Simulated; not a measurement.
The numbers below are computed, except where a source is named.
Isoelectronic series with 45 electrons, each ion in its NIST ground configuration. Level of theory: scalar-relativistic Kohn-Sham, SCAN, spin-unpolarised, spherical densities, finite nucleus; meta-GGA in the generalised Kohn-Sham scheme; Fermi nuclear charge, rms radius of each element as measured or else 0.836 A^(1/3) + 0.57 fm (a radial shooting solver on a logarithmic mesh with Libxc functionals). Total energies (hartree) and orbital eigenvalues (Ry):

\begin{tabular}{lrrrr}
ion & configuration & E (hartree) & 4d & 4p \\ \hline
Rh & [Kr] 4d8 5s1 & -4785.03726 & -0.44612 & -3.82607 \\
Cd3+ & [Kr] 4d9 & -5593.32102 & -3.39038 & -7.67320 \\
Sb6+ & [Kr] 4d9 & -6473.44825 & -8.13801 & -13.43607 \\
Xe9+ & [Kr] 4d9 & -7426.19329 & -14.21848 & -20.56572 \\
La12+ & [Kr] 4d9 & -8452.6505 & -21.54591 & -28.97879 \\
Nd15+ & [Kr] 4d9 & -9554.1314 & -30.08239 & -38.64424 \\
Eu18+ & [Kr] 4d9 & -10732.0880 & -39.80823 & -49.55039 \\
Dy21+ & [Kr] 4d9 & -11988.2393 & -50.71256 & -61.69501 \\
Tm24+ & [Kr] 4d9 & -13324.4821 & -62.78954 & -75.08134 \\
Hf27+ & [Kr] 4d9 & -14742.7937 & -76.03651 & -89.71633 \\
Re30+ & [Kr] 4d9 & -16245.5963 & -90.45282 & -105.6095 \\
Pt33+ & [Kr] 4d9 & -17835.3717 & -106.0394 & -122.7727 \\
Tl36+ & [Kr] 4d9 & -19515.0082 & -122.7984 & -141.2195 \\
Po39+ & [Kr] 4d9 & -21287.6073 & -140.7328 & -160.9651 \\
Fr42+ & [Kr] 4d9 & -23156.6388 & -159.8463 & -182.0262 \\
Th45+ & [Kr] 4d9 & -25126.2803 & -180.1434 & -204.4211 \\
Np48+ & [Kr] 4d9 & -27201.5492 & -201.6287 & -228.1693 \\
Cm51+ & [Kr] 4d9 & -29386.5613 & -224.3081 & -253.2922 \\
Es54+ & [Kr] 4d9 & -31687.8050 & -248.1871 & -279.8122 \\
No57+ & [Kr] 4d9 & -34111.6068 & -273.2721 & -307.7536 \\
Db60+ & [Kr] 4d9 & -36665.4643 & -299.5698 & -337.1421 \\
\end{tabular}

Timing: 21 timed runs behind this took 0.1 to 0.11 s of wall time each (median 0.1 s), on one thread (processor not recorded).
